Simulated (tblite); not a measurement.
Parent: `[CH2:1]1[SiH2:2][SiH2:3][SiH2:4][SiH2:5]1` with Si5–C1–Si2–Si3 -38°, C1–Si2–Si3–Si4 20°, Si2–Si3–Si4–Si5 0°, Si3–Si4–Si5–C1 -19°, CH10Si4.

The geometries are computed with GFN2-xTB (gas phase). One conformer each, not checked by frequencies here.

| coordinate of the parent | value |
| --- | --- |
| C1–Si2 | 1.915 Å |
| Si2–Si3 | 2.325 Å |
| Si3–Si4 | 2.336 Å |
| Si4–Si5 | 2.326 Å |
| C1–Si5 | 1.915 Å |
| Si2–C1–Si5 | 115.9° |
| C1–Si2–Si3 | 104.4° |
| Si2–Si3–Si4 | 101.2° |
| Si3–Si4–Si5 | 101.3° |
| C1–Si5–Si4 | 104.3° |

Q: How does the shared frame change in `[CH3:1][C:2]#[C:3][Si@@H:4]1[CH2:5][SiH2:6][SiH2:7][SiH2:8]1` with C3–Si4–C5–Si6 -157°, Si4–C5–Si6–Si7 37°, C5–Si6–Si7–Si8 -21°, Si6–Si7–Si8–Si4 3°, C4H12Si4? Atoms pair as C1 = C5, Si2 = Si4, Si3 = Si8, Si4 = Si7, Si5 = Si6 (parent first).

A: 
```
     parent     relative  value in the relative  change
     C1–Si2       C5–Si4                1.922 Å  +0.007
    Si2–Si3      Si4–Si8                2.332 Å  +0.007
    Si3–Si4      Si8–Si7                2.334 Å  -0.002
    Si4–Si5      Si7–Si6                2.325 Å  -0.001
     C1–Si5       C5–Si6                1.913 Å  -0.002
 Si2–C1–Si5   Si4–C5–Si6                 115.9°     0.0
 C1–Si2–Si3   C5–Si4–Si8                 105.1°    +0.7
Si2–Si3–Si4  Si4–Si8–Si7                 101.2°     0.0
Si3–Si4–Si5  Si8–Si7–Si6                 101.5°    +0.2
 C1–Si5–Si4   C5–Si6–Si7                 104.6°    +0.3
```

Of the parent's bonds, C1–Si2 and Si2–Si3 change most and about equally (+0.007 Å). Bonds of the relative outside the shared frame: C1–C2 1.447, C2≡C3 1.206, C3–Si4 1.847 Å. Point group Cs → C1.

Q: How does the shared frame change in `[O:1]=[CH:2][NH:3][Si@H:4]1[CH2:5][SiH2:6][SiH2:7][SiH2:8]1` with O1–C2–N3–Si4 -2°, C2–N3–Si4–C5 -75°, N3–Si4–C5–Si6 77°, Si4–C5–Si6–Si7 34°, C5–Si6–Si7–Si8 -17°, Si6–Si7–Si8–Si4 -1°, C2H11NOSi4? Atoms pair as C1 = C5, Si2 = Si4, Si3 = Si8, Si4 = Si7, Si5 = Si6 (parent first).

A: 
```json
{"parent": "C1–Si2", "relative": "C5–Si4", "value in the relative": "1.911 Å", "change": "-0.004"}
{"parent": "Si2–Si3", "relative": "Si4–Si8", "value in the relative": "2.325 Å", "change": "0.000"}
{"parent": "Si3–Si4", "relative": "Si8–Si7", "value in the relative": "2.334 Å", "change": "-0.002"}
{"parent": "Si4–Si5", "relative": "Si7–Si6", "value in the relative": "2.324 Å", "change": "-0.002"}
{"parent": "C1–Si5", "relative": "C5–Si6", "value in the relative": "1.928 Å", "change": "+0.013"}
{"parent": "Si2–C1–Si5", "relative": "Si4–C5–Si6", "value in the relative": "114.7°", "change": "-1.2"}
{"parent": "C1–Si2–Si3", "relative": "C5–Si4–Si8", "value in the relative": "106.6°", "change": "+2.2"}
{"parent": "Si2–Si3–Si4", "relative": "Si4–Si8–Si7", "value in the relative": "100.3°", "change": "-0.9"}
{"parent": "Si3–Si4–Si5", "relative": "Si8–Si7–Si6", "value in the relative": "102.0°", "change": "+0.7"}
{"parent": "C1–Si5–Si4", "relative": "C5–Si6–Si7", "value in the relative": "105.4°", "change": "+1.1"}
```

Of the parent's bonds, C1–Si5 changes most (+0.013 Å). Bonds of the relative outside the shared frame: O1=C2 1.217, C2–N3 1.325, N3–Si4 1.790 Å. Point group Cs → C1.

Q: How does the shared frame change in `[O:1]=[CH:2][O:3][Si@@H:4]1[CH2:5][SiH2:6][SiH2:7][SiH2:8]1` with O1–C2–O3–Si4 2°, C2–O3–Si4–C5 75°, O3–Si4–C5–Si6 -77°, Si4–C5–Si6–Si7 -34°, C5–Si6–Si7–Si8 15°, Si6–Si7–Si8–Si4 4°, C2H10O2Si4? Atoms pair as C1 = C5, Si2 = Si4, Si3 = Si8, Si4 = Si7, Si5 = Si6 (parent first).

A: 
```
     parent     relative  value in the relative  change
     C1–Si2       C5–Si4                1.911 Å  -0.004
    Si2–Si3      Si4–Si8                2.324 Å  -0.001
    Si3–Si4      Si8–Si7                2.341 Å  +0.005
    Si4–Si5      Si7–Si6                2.329 Å  +0.003
     C1–Si5       C5–Si6                1.928 Å  +0.013
 Si2–C1–Si5   Si4–C5–Si6                 115.0°    -0.9
 C1–Si2–Si3   C5–Si4–Si8                 106.1°    +1.7
Si2–Si3–Si4  Si4–Si8–Si7                 100.3°    -0.9
Si3–Si4–Si5  Si8–Si7–Si6                 101.9°    +0.6
 C1–Si5–Si4   C5–Si6–Si7                 105.3°    +1.0
```

Of the parent's bonds, C1–Si5 changes most (+0.013 Å). Bonds of the relative outside the shared frame: O1=C2 1.205, C2–O3 1.287, O3–Si4 1.716 Å. Point group Cs → C1.

Q: How does the shared frame change in `[SiH3:1][NH:2][Si@@H:3]1[CH2:4][SiH2:5][SiH2:6][SiH2:7]1` with Si1–N2–Si3–C4 174°, N2–Si3–C4–Si5 -72°, Si3–C4–Si5–Si6 -36°, C4–Si5–Si6–Si7 13°, Si5–Si6–Si7–Si3 8°, CH13NSi5? Atoms pair as C1 = C4, Si2 = Si3, Si3 = Si7, Si4 = Si6, Si5 = Si5 (parent first).

A: 
```tsv
parent	relative	value in the relative	change
C1–Si2	C4–Si3	1.914 Å	-0.001
Si2–Si3	Si3–Si7	2.320 Å	-0.005
Si3–Si4	Si7–Si6	2.340 Å	+0.004
Si4–Si5	Si6–Si5	2.329 Å	+0.003
C1–Si5	C4–Si5	1.915 Å	0.000
Si2–C1–Si5	Si3–C4–Si5	114.9°	-1.0
C1–Si2–Si3	C4–Si3–Si7	104.1°	-0.3
Si2–Si3–Si4	Si3–Si7–Si6	100.1°	-1.1
Si3–Si4–Si5	Si7–Si6–Si5	101.5°	+0.2
C1–Si5–Si4	C4–Si5–Si6	104.9°	+0.6
```

Of the parent's bonds, Si2–Si3 and Si3–Si4 change most and about equally (-0.005 to +0.004 Å). Bonds of the relative outside the shared frame: Si1–N2 1.726, N2–Si3 1.743 Å. Point group Cs → C1.

Q: How does the shared frame change in `[CH3:1][Si@H:2]1[CH2:3][SiH2:4][SiH2:5][SiH2:6]1` with C1–Si2–C3–Si4 160°, Si2–C3–Si4–Si5 -37°, C3–Si4–Si5–Si6 18°, Si4–Si5–Si6–Si2 1°, C2H12Si4? Atoms pair as C1 = C3, Si2 = Si2, Si3 = Si6, Si4 = Si5, Si5 = Si4 (parent first).

A: 
| parent | relative | value in the relative | change |
| --- | --- | --- | --- |
| C1–Si2 | C3–Si2 | 1.919 Å | +0.004 |
| Si2–Si3 | Si2–Si6 | 2.332 Å | +0.007 |
| Si3–Si4 | Si6–Si5 | 2.334 Å | -0.002 |
| Si4–Si5 | Si5–Si4 | 2.325 Å | -0.001 |
| C1–Si5 | C3–Si4 | 1.915 Å | 0.000 |
| Si2–C1–Si5 | Si2–C3–Si4 | 115.9° | 0.0 |
| C1–Si2–Si3 | C3–Si2–Si6 | 104.6° | +0.2 |
| Si2–Si3–Si4 | Si2–Si6–Si5 | 101.1° | -0.1 |
| Si3–Si4–Si5 | Si6–Si5–Si4 | 101.6° | +0.3 |
| C1–Si5–Si4 | C3–Si4–Si5 | 104.7° | +0.4 |

Of the parent's bonds, Si2–Si3 changes most (+0.007 Å). Bonds of the relative outside the shared frame: C1–Si2 1.904 Å. Point group Cs → C1.

Time and hardware: 6 timed runs behind this (GFN2-xTB geometry optimisation; inputs of 15 to 20 atoms) needed 1.1 to 2 s of wall time each (median 1.3 s), on one thread of Arm Neoverse N1 or Arm Neoverse V1. The hosts were shared with other jobs, which can slow a run.
